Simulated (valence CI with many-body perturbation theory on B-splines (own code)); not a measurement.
**Level structure of Bk LXVII**

Level of theory: valence CI with perturbative core correlation (CI+MBPT): three valence electrons over a frozen Dirac-Fock core [Ar] 3d10, a basis of 11 s, 11 p, 10 d, 8 f, 5 g, 2 h functions for each j, with the one-electron correlation potential Σ1 (screened to all orders), the two-electron term Σ2, the three-electron term Σ3, Breit, model QED; selected single and double excitations, second order for the rest, scaled by the run's own slope (own B-spline code, finite nucleus).

The last digits are not significant, and no measured levels were compared; by estimate large intervals hold to a few tenths of a per cent, small ones and those within an open d or f shell to about a per cent.

Levels 91 to 135 of 170, with energies above the lowest level, (4s^2 4p1/2) J=1/2. "Leading %" is the weight of the configuration and term that name the level; weights of strongly mixed levels are sums over their largest components and can fall short. In the jj column 3d3/2^4 stands for four electrons in 3d with j = 3/2. Lifetimes count E1, E2, E3, M1 and M2 decay at the calculated energies, and are blank where another channel may lead or the interval is too uncertain; long ones can be off by a factor of two.

| No. | Configuration | Term | J | E (× 10³ cm⁻¹) | Leading % | g | Lifetime | Leading jj |
| --- | --- | --- | --- | --- | --- | --- | --- | --- |
| 91 | 4s 4p 4f | 2G | 7/2 | 12968 | 34 | 1.008 | 134 fs | 4s 4p3/2 4f5/2 (60 %) |
| 92 | 4p3 | 2P° | 3/2 | 12979 | 50 | 1.310 | 63.5 fs | 4p3/2^3 (99 %) |
| 93 | 4s 4p 4f | 2D | 3/2 | 13024 | 81 | 0.858 | 856 fs | 4s 4p3/2 4f7/2 (88 %) |
| 94 | 4s 4p 4f | 2F | 7/2 | 13080 | 50 | 1.094 | 149 fs | 4s 4p3/2 4f7/2 (83 %) |
| 95 | 4s 4p 4f | 2G | 9/2 | 13087 | 78 | 1.125 | 151 fs | 4s 4p3/2 4f7/2 (96 %) |
| 96 | 4p 4d2 | 4G° | 5/2 | 13122 | 51 | 0.747 | 404 fs | 4p1/2 4d3/2^2 (99 %) |
| 97 | 4s 4p 4f | 2D | 5/2 | 13125 | 70 | 1.183 | 137 fs | 4s 4p3/2 4f7/2 (93 %) |
| 98 | 4s 4d2 | 4F | 9/2 | 13334 | 59 | 1.243 | 358 fs | 4s 4d5/2^2 (88 %) |
| 99 | 4p 4d2 | 2P° | 1/2 | 13335 | 48 | 0.648 | 142 fs | 4p1/2 4d3/2^2 (99 %) |
| 100 | 4p 4d2 | 2D° | 3/2 | 13373 | 42 | 0.791 | 71.1 fs | 4p1/2 4d3/2^2 (99 %) |
| 101 | 4s 4d2 | 2D | 5/2 | 13384 | 49 | 1.306 | 365 fs | 4s 4d5/2^2 (92 %) |
| 102 | 4s 4d2 | 2P | 3/2 | 13461 | 46 | 1.071 | 376 fs | 4s 4d5/2^2 (94 %) |
| 103 | 4s 4d2 | 2F | 7/2 | 13472 | 57 | 1.086 | 310 fs | 4s 4d5/2^2 (87 %) |
| 104 | 4s 4d2 | 2S | 1/2 | 13510 | 63 | 1.877 | 404 fs | 4s 4d5/2^2 (97 %) |
| 105 | 4p 4d2 | 4G° | 7/2 | 13833 | 47 | 1.007 | 877 fs | 4p1/2 4d3/2 4d5/2 (89 %) |
| 106 | 4p 4d2 | 2D° | 5/2 | 13855 | 22 | 1.038 | 698 fs | 4p1/2 4d3/2 4d5/2 (91 %) |
| 107 | 4p 4d2 | 2H° | 9/2 | 13856 | 44 | 0.992 | 1.06 ps | 4p1/2 4d3/2 4d5/2 (76 %) |
| 108 | 4p 4d2 | 4D° | 3/2 | 13890 | 39 | 1.132 | 768 fs | 4p1/2 4d3/2 4d5/2 (95 %) |
| 109 | 4p 4d2 | 4P° | 1/2 | 13912 | 50 | 1.772 | 800 fs | 4p1/2 4d3/2 4d5/2 (100 %) |
| 110 | 4p 4d2 | 2F° | 7/2 | 14015 | 22 | 1.071 | 133 fs | 4p1/2 4d3/2 4d5/2 (61 %) |
| 111 | 4p2 4f | 2F° | 5/2 | 14032 | 16 | 1.087 | 131 fs | 4p1/2 4d3/2 4d5/2 (67 %) |
| 112 | 4p2 4f | 2G° | 7/2 | 14044 | 55 | 0.928 | 214 fs | 4p1/2 4p3/2 4f5/2 (89 %) |
| 113 | 4p2 4f | 4G° | 5/2 | 14064 | 44 | 0.885 | 169 fs | 4p1/2 4p3/2 4f5/2 (92 %) |
| 114 | 4p2 4f | 4F° | 3/2 | 14080 | 54 | 0.726 | 143 fs | 4p1/2 4p3/2 4f5/2 (79 %) |
| 115 | 4p2 4f | 4F° | 3/2 | 14112 | 21 | 1.059 | 120 fs | 4p1/2 4d3/2 4d5/2 (64 %) |
| 116 | 4p2 4f | 2H° | 9/2 | 14142 | 35 | 1.029 | 266 fs | 4p1/2 4p3/2 4f5/2 (68 %) |
| 117 | 4p2 4f | 2F° | 5/2 | 14147 | 36 | 1.037 | 157 fs | 4p1/2 4p3/2 4f5/2 (65 %) |
| 118 | 4p2 4f | 2D° | 3/2 | 14170 | 39 | 1.047 | 189 fs | 4p1/2 4p3/2 4f5/2 (79 %) |
| 119 | 4p2 4f | 2P° | 1/2 | 14182 | 62 | 0.429 | 230 fs | 4p1/2 4p3/2 4f5/2 (96 %) |
| 120 | 4p2 4f | 4D° | 7/2 | 14209 | 34 | 1.174 | 153 fs | 4p1/2 4p3/2 4f7/2 (41 %) |
| 121 | 4p2 4f | 4F° | 9/2 | 14278 | 50 | 1.234 | 191 fs | 4p1/2 4p3/2 4f7/2 (99 %) |
| 122 | 4p2 4f | 2D° | 5/2 | 14296 | 51 | 1.218 | 210 fs | 4p1/2 4p3/2 4f7/2 (95 %) |
| 123 | 4p2 4f | 2H° | 11/2 | 14306 | 63 | 1.142 | 284 fs | 4p1/2 4p3/2 4f7/2 (96 %) |
| 124 | 4p2 4f | 2F° | 7/2 | 14307 | 63 | 1.098 | 258 fs | 4p1/2 4p3/2 4f7/2 (92 %) |
| 125 | 4p2 4f | 2G° | 7/2 | 14312 | 29 | 1.145 | 171 fs | 4p1/2 4p3/2 4f7/2 (54 %) |
| 126 | 4p2 4f | 2G° | 9/2 | 14316 | 60 | 1.098 | 307 fs | 4p1/2 4p3/2 4f7/2 (79 %) |
| 127 | 4p2 4f | 2P° | 3/2 | 14388 | 49 | 1.136 | 269 fs | 4p1/2 4p3/2 4f7/2 (90 %) |
| 128 | 4p2 4f | 2F° | 5/2 | 14396 | 49 | 0.986 | 200 fs | 4p1/2 4p3/2 4f7/2 (92 %) |
| 129 | 4s 4d 4f | 4H° | 7/2 | 14567 | 86 | 0.693 | 149 fs | 4s 4d3/2 4f5/2 (99 %) |
| 130 | 4s 4d 4f | 4F° | 3/2 | 14638 | 63 | 0.576 | 118 fs | 4s 4d3/2 4f5/2 (96 %) |
| 131 | 4s 4d 4f | 4H° | 9/2 | 14640 | 48 | 0.975 | 123 fs | 4s 4d3/2 4f5/2 (92 %) |
| 132 | 4s 4d 4f | 4F° | 5/2 | 14656 | 37 | 1.005 | 123 fs | 4s 4d3/2 4f5/2 (95 %) |
| 133 | 4p 4d2 | 4D° | 7/2 | 14699 | 33 | 1.214 | 359 fs | 4p1/2 4d5/2^2 (88 %) |
| 134 | 4p 4d2 | 2G° | 9/2 | 14703 | 32 | 1.108 | 433 fs | 4p1/2 4d5/2^2 (88 %) |
| 135 | 4p 4d2 | 2D° | 3/2 | 14720 | 28 | 1.285 | 442 fs | 4p1/2 4d5/2^2 (94 %) |

Where two levels of one J and parity lie close, their mixing, g and order are uncertain.

Cost: the calculation behind this needed 83 s (wall time) on one thread of Arm Neoverse V2. The host was shared with other jobs, which can slow a run.
